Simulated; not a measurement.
Reactions of CH9NSSi2, SMILES `C[SiH](S)N[SiH3]`.

Computed with an electronic-structure code on PBE0-D4/def2-TZVP structures; ΔE is electronic, products minus reactants. CCSD(T)/CBS adds triple-zeta CCSD(T) − MP2 to the extrapolated MP2 energy (def2 sets, frozen cores). This one scheme is used for every species, atoms too. Functionals use def2-TZVPP. No spin–orbit coupling; open shells (•) take unrestricted orbitals. Spin–orbit coupling would lower the free atoms: a little for C, S, Si. One conformer a species, not always the lowest.

```csv
reaction,CCSD(T)/CBS(def2) (kcal/mol)
`C[SiH](S)N[SiH3]` + `O[Si]S` → `CS[Si]O` + `[SiH3]N[SiH2]S`,12.0
`C[SiH](S)N[SiH3]` → `C[SiH](N)S` + `[SiH2]`,70.2
`C[SiH](S)N[SiH3]` + H–F → `C[SiH](F)N[SiH3]` + H₂S,-20.5
`C[SiH](S)N[SiH3]` → `CN[SiH3]` + `[SiH]S`,?
`C[SiH](S)N[SiH3]` → C• + 9 H• + N• + S• + 2 Si•,?
`C[SiH](S)N[SiH3]` + H₂O → `C[SiH](O)S` + `N[SiH3]`,-7.3
`C[SiH](S)N[SiH3]` + `OC1=CC1` → `[SiH3]OC1=CC1` + `C[SiH](N)S`,-6.0
```

(1) Fill in the missing values. (An estimate is asked.)

Largest T1 diagnostic: 0.016, for `[SiH]S`.

Answers

(1) The calculation gave: `C[SiH](S)N[SiH3]` → `CN[SiH3]` + `[SiH]S`: +77.1 kcal/mol; `C[SiH](S)N[SiH3]` → C• + 9 H• + N• + S• + 2 Si•: +1135.5 kcal/mol.

Wall-clock times of runs on species here: PBE0-D4/def2-TZVP relaxation (16 runs), 0.6 to 82 s each. They ran on 2 to 4 threads of various AMD EPYC and Arm Neoverse processors (where recorded), plus one NVIDIA H100 GPU for one of the runs. Some shared hosts and GPUs; development build.
